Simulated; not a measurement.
Saddle point of C$_{2}$H$_{10}$AlN, singlet (CH₆AlN ([CH3][AlH][NH2]) + CH₄ → C₂H₈AlN ([CH3][Al]([CH3])[NH2]) + H₂; bonds formed: Al1–C6, H2–H5; bonds broken: Al1–H2, H5–C6), PBE0-D4/def2-TZVP structure:

| atom | x (Å) | y (Å) | z (Å) |
| --- | --- | --- | --- |
| Al1 | -0.1299 | -0.4133 | -0.1369 |
| H2 | 1.1437 | -0.7531 | -1.3036 |
| C3 | 0.4317 | -1.0374 | 1.6160 |
| N4 | -1.7846 | -0.5709 | -0.7757 |
| H5 | 1.0216 | 0.2927 | -1.1110 |
| C6 | 0.5565 | 1.5641 | -0.5383 |
| H7 | -0.0564 | -0.4642 | 2.4101 |
| H8 | 1.5123 | -0.9380 | 1.7484 |
| H9 | 0.1780 | -2.0895 | 1.7736 |
| H10 | -2.3709 | -1.3649 | -0.5750 |
| H11 | -2.1333 | -0.0961 | -1.5925 |
| H12 | 1.3653 | 1.8893 | 0.1165 |
| H13 | 0.6603 | 2.0532 | -1.5097 |
| H14 | -0.3941 | 1.9280 | -0.1220 |

Energies are electronic, without zero-point energy. Barriers and step energies count from the start structure reached by relaxing down the imaginary mode; all methods use the PBE0-D4 structures, on which another method's saddle can fall below an end. Program: an electronic-structure code. Basis: def2-TZVPP, with def2-QZVPP for the basis limit. Cores are frozen in the correlated methods. B3LYP uses VWN-RPA correlation. Extrapolation: Hartree–Fock as exp(−7.88 √X), correlation as X^−2.97.

| method | barrier (kJ/mol) | step energy (kJ/mol) |
| --- | --- | --- |
| SPW92 | 112.6 | 27.1 |
| PBE-D4 | ? | 26.4 |
| BLYP-D4 | ? | 28.8 |
| r2SCAN-D4 | 145.5 | 27.2 |
| B97M-V | 165.5 | 43.3 |
| PBE0-D4 | 152.4 | 29.6 |
| B3LYP-D4 | 168.2 | 31.6 |
| r2SCAN0-D4 | 156.1 | 29.5 |
| BHLYP-D4 | 184.7 | 36.3 |
| CAM-B3LYP-D4 | 172.7 | 33.9 |
| wB97X-V | 173.0 | 32.2 |
| wB97M-V | ? | 28.9 |
| B2PLYP | 174.4 | 31.6 |
| PBE-QIDH | 164.8 | 30.0 |
| RPA on PBE | 177.7 | 32.3 |
| HF | 232.7 | 48.6 |
| MP2 | 170.8 | 26.0 |
| CCSD | 184.2 | 33.5 |
| CCSD(T) | 175.6 | 30.5 |

Q: Fill in the withheld barriers. (To be estimated.)

A: The calculation gives: wB97M-V 170.6; BLYP-D4 160.3; PBE-D4 140.7 kJ/mol. Each is the energy of the saddle less that of the start structure, by the same method.

For comparison, the barrier by CCSD(T) at an estimated basis limit (MP2 extrapolated from triple and quadruple zeta, plus CCSD(T) − MP2 in triple zeta) is 171.6 kJ/mol.

No T1 diagnostic of these runs exceeds 0.011.

Labels in which every atom is bracketed show which atoms are joined, not bond orders.

For scale, one of the runs: CCSD(T)/def2-TZVPP, 275 basis functions, launched by `dft run in.yaml --threads 4 --pin off --events-out ev --progress --plain --max-ram 9574MiB`. The run took 4.8 min on 4 CPU threads of an AMD EPYC (shared host), with 7.4 GiB of host memory at its peak.
